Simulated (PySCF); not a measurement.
C4H10N, charge -1, singlet, geometry from GFN2-xTB (a state made from the parent by changing its charge); DF-MP2/3-21G run with PySCF.

The PySCF input:
```python
from pyscf import gto, scf, mp

mol = gto.Mole()
mol.atom = '''
    C     0.15440804    1.18134810   -0.96239421
    C     0.06778633    0.03155092    0.15198569
    C     0.56023097   -1.27711939   -0.63303642
    C    -1.43442923   -0.17806727    0.43828225
    N     0.71118369    0.29712686    1.34158682
    H    -0.42593634    0.94049952   -1.85776302
    H    -0.21990730    2.11265907   -0.53884290
    H     1.19501760    1.33253437   -1.25114456
    H     0.48167996   -2.13754304    0.03055132
    H    -0.02804130   -1.46994095   -1.53483936
    H     1.60655609   -1.16055783   -0.91714815
    H    -1.55664959   -1.00502235    1.13476618
    H    -1.84095740    0.71730888    0.90402763
    H    -1.99577242   -0.39299557   -0.47436745
    H     1.71774819    0.43689573    1.14462862
'''
mol.basis = '3-21g'
mol.charge = -1
mol.verbose = 5
mol.build()

mf = scf.RHF(mol)
mf = mf.density_fit(auxbasis='def2-universal-jkfit')
mf.kernel()

pt = mp.MP2(mf)
pt.kernel()
print('E(MP2) = %.10f' % pt.e_tot)
```

Output, abridged:

```
PySCF version 2.14.0

[INPUT] verbose = 5
[INPUT] max_memory = 4000
[INPUT] num. atoms = 15
[INPUT] num. electrons = 42
[INPUT] charge = -1
[INPUT] spin (= nelec alpha-beta = 2S) = 0
[INPUT] symmetry False subgroup None
[INPUT] Mole.unit = angstrom
[INPUT] Symbol           X                Y                Z      unit          X                Y                Z       unit  Magmom
[...]
[INPUT] ---------------- BASIS SET ----------------
[INPUT] l, kappa, [nprim/nctr], expnt,             c_1 c_2 ...
[INPUT] N
[...]
                                36.4851           0.352955
                                7.81449           0.706513
[...]
                                1.14915           1.22442
[...]
                                1.14915           0.858953
[...]
[INPUT] C
[...]
                                25.9109           0.358794
                                5.53335           0.700713
[...]
                                0.770545          1.21584
[...]
                                0.770545          0.860619
[...]
[INPUT] H
[...]
                                0.824547          0.904691
[...]
nuclear repulsion = 188.693674180621
number of shells = 45
number of NR pGTOs = 105
number of NR cGTOs = 65
basis = 3-21g
ecp = {}

******** <class 'pyscf.df.df_jk.DFRHF'> ********
method = DFRHF
initial guess = minao
damping factor = 0
level_shift factor = 0
DIIS = <class 'pyscf.scf.diis.CDIIS'>
diis_start_cycle = 1
diis_space = 8
diis_damp = 0
SCF conv_tol = 1e-09
SCF conv_tol_grad = None
SCF max_cycles = 50
direct_scf = False
Set gradient conv threshold to 3.16228e-05
Initial guess from minao.
******** <class 'pyscf.df.df.DF'> ********
auxbasis = def2-universal-jkfit
num shells = 185, num cGTOs = 557
size of aux basis 557
int3c2e [1/1], AO [0:45], nrow = 2145
E1 = -654.9921649528256  E2 = 255.35339451982153  Ecoul = 286.33972643288064  Exc = -30.986331913059104
init E= -210.945096252383
cond(S) = 429.91702477845377
[...]
  mo_energy =
[-15.51408079 -11.24886729 -11.24415604 -11.2436741  -11.23210186
  -1.63369231  -1.23062739  -1.18409788  -1.1706483   -0.76943669
  -0.59607374  -0.55295671  -0.5459466   -0.48686863  -0.46236994
  -0.42026109  -0.41641244  -0.36631478  -0.3532751   -0.2745701
  -0.18508486   0.15697985   0.22381978   0.24170616   0.24752906
   0.26210091   0.27152855   0.27443475   0.30148051   0.31346415
   0.32030668   0.34411302   0.36260373   0.36578756   0.47341025
   0.83753901   0.84052431   0.88179586   0.92064962   0.93212539
   0.94523577   1.04302376   1.04827787   1.08877209   1.13917015
   1.16315011   1.18389759   1.23978963   1.26992298   1.29884914
   1.31029986   1.31255536   1.33083491   1.3400524    1.35233525
   1.37871996   1.38136133   1.47597697   1.50996466   1.62944802
   1.7668397    2.18021966   2.20961285   2.47290372   2.82879145]
E1 = -668.4947491601906  E2 = 269.4465763989636  Ecoul = 300.5949532622107  Exc = -31.14837686324711
cycle= 1 E= -210.354498580606  delta_E= 0.591  |g|= 0.57  |ddm|= 3.47
[...]
  mo_energy =
[-14.7627164  -10.98930392 -10.95358994 -10.95315807 -10.9396832
  -0.8800961   -0.74018206  -0.73666614  -0.68429003  -0.48678018
  -0.39707631  -0.39182009  -0.38903243  -0.35610851  -0.35088824
  -0.31685628  -0.25306882  -0.23161469  -0.17529835   0.0330995
   0.09945118   0.41620361   0.47766457   0.49911382   0.50152018
   0.51996966   0.52152807   0.55063621   0.55365639   0.58839484
   0.59168009   0.63532464   0.67620455   0.67946302   0.89310738
   1.07778998   1.08061895   1.15308658   1.19195842   1.20518949
   1.22618913   1.3276363    1.33609165   1.39393317   1.42592895
   1.44600539   1.4692055    1.52031254   1.55052222   1.56321004
   1.56495106   1.60115698   1.61899226   1.63712768   1.64639282
   1.64758643   1.68581823   1.96889489   2.00771343   2.07137098
   2.18627466   2.45740826   2.51830667   2.82692293   3.32053254]
E1 = -666.2270784441746  E2 = 267.1076317461899  Ecoul = 298.07253275949626  Exc = -30.96490101330636
[...]
E1 = -666.9279184540799  E2 = 267.78930568504245  Ecoul = 298.85060784990895  Exc = -31.061302164866504
cycle= 8 E= -210.444938588416  delta_E= -2.13e-08  |g|= 5.86e-05  |ddm|= 0.000773
[...]
  mo_energy =
[-15.08479526 -10.98357949 -10.95627985 -10.95481927 -10.95433325
  -0.91210064  -0.75467842  -0.73582597  -0.73043363  -0.50711169
  -0.40717825  -0.39843916  -0.39382167  -0.35324717  -0.34771323
  -0.32183743  -0.28232573  -0.2515672   -0.24183443  -0.08643247
  -0.01633037   0.42553719   0.48210505   0.50283822   0.50562907
   0.52276074   0.52397641   0.55003733   0.56004007   0.58823048
   0.59204287   0.60821473   0.65605151   0.65678798   0.83835014
   1.07805153   1.08042883   1.14676107   1.18589607   1.20329496
   1.20950065   1.31845099   1.32428122   1.37391413   1.41387892
   1.43830778   1.47404495   1.52496369   1.55115873   1.56427014
   1.5763762    1.59971389   1.60354575   1.62346339   1.63110798
   1.65084705   1.65533555   1.86386083   1.88588367   1.98902899
   2.08979474   2.45922476   2.49797401   2.78902199   3.20383856]
E1 = -666.9278532125387  E2 = 267.78924044149426  Ecoul = 298.85054743783246  Exc = -31.061306996338203
cycle= 9 E= -210.444938590423  delta_E= -2.01e-09  |g|= 1.26e-05  |ddm|= 0.000251
[...]
  mo_energy =
[-15.08479338 -10.98357982 -10.95628359 -10.95481858 -10.95433268
  -0.91210061  -0.75467829  -0.73582634  -0.7304332   -0.50711193
  -0.4071784   -0.39843965  -0.39382129  -0.35324689  -0.34771225
  -0.32183808  -0.28232594  -0.25156713  -0.24183476  -0.08643055
  -0.01633158   0.42553782   0.48210547   0.5028383    0.50562897
   0.52276082   0.52397645   0.55003761   0.56004087   0.5882302
   0.59204304   0.60821435   0.65605151   0.65678807   0.83835033
   1.07805151   1.0804293    1.1467615    1.18589631   1.20329539
   1.20950003   1.31845063   1.32428079   1.3739141    1.41387892
   1.43830731   1.47404554   1.52496343   1.55115863   1.56427032
   1.57637722   1.59971398   1.60354589   1.62346346   1.63110704
   1.6508477    1.65533523   1.8638609    1.88588436   1.98902916
   2.08979468   2.45922573   2.49797354   2.78902236   3.20383888]
E1 = -666.9278624763573  E2 = 267.7892497051726  Ecoul = 298.8505579302977  Exc = -31.061308225125117
cycle= 10 E= -210.444938590564  delta_E= -1.4e-10  |g|= 2.94e-06  |ddm|= 7.75e-05
[...]
  mo_energy =
[-15.08479309 -10.98357951 -10.95628098 -10.95481942 -10.95433343
  -0.91210031  -0.75467808  -0.73582595  -0.7304335   -0.50711173
  -0.40717831  -0.39843932  -0.3938215   -0.35324691  -0.34771273
  -0.32183798  -0.28232575  -0.25156714  -0.24183448  -0.08642995
  -0.01633147   0.42553773   0.48210543   0.50283818   0.50562911
   0.52276104   0.52397638   0.55003769   0.56004054   0.58823028
   0.59204307   0.60821456   0.65605172   0.65678807   0.83835046
   1.07805165   1.08042911   1.14676147   1.18589617   1.20329505
   1.20950064   1.31845065   1.32428115   1.37391422   1.41387905
   1.43830753   1.47404543   1.52496351   1.55115868   1.56427053
   1.57637683   1.59971389   1.60354587   1.62346372   1.63110746
   1.65084734   1.65533557   1.86386123   1.88588462   1.98902957
   2.08979477   2.45922533   2.49797401   2.78902255   3.20383922]
E1 = -666.9278591342306  E2 = 267.7892463630409  Ecoul = 298.85055433175955  Exc = -31.061307968718666
Extra cycle  E= -210.444938590569  delta_E= -5.06e-12  |g|= 1.27e-06  |ddm|= 1.01e-05
converged SCF energy = -210.444938590569

******** <class 'pyscf.mp.dfmp2.DFRMP2'> ********
nocc = 21, nmo = 65
Caching ovL-type integrals by transforming saved AO 3c integrals.
ao2mo est mem= 3.93 MB  avail mem= 3873.94 MB
ovL-type integrals are cached incore
aux blksize for incore ao2mo: 557/557
occ blksize for DFRMP2 loop: 21/21
E(DFRMP2) = -210.934344425045  E_corr = -0.48940583447622
E(SCS-DFRMP2) = -210.938384847777  E_corr = -0.493446257208565
E_corr(same-spin) = -0.108277781726422
E_corr(oppo-spin) = -0.381128052749798
E(MP2) = -210.9343444250
```
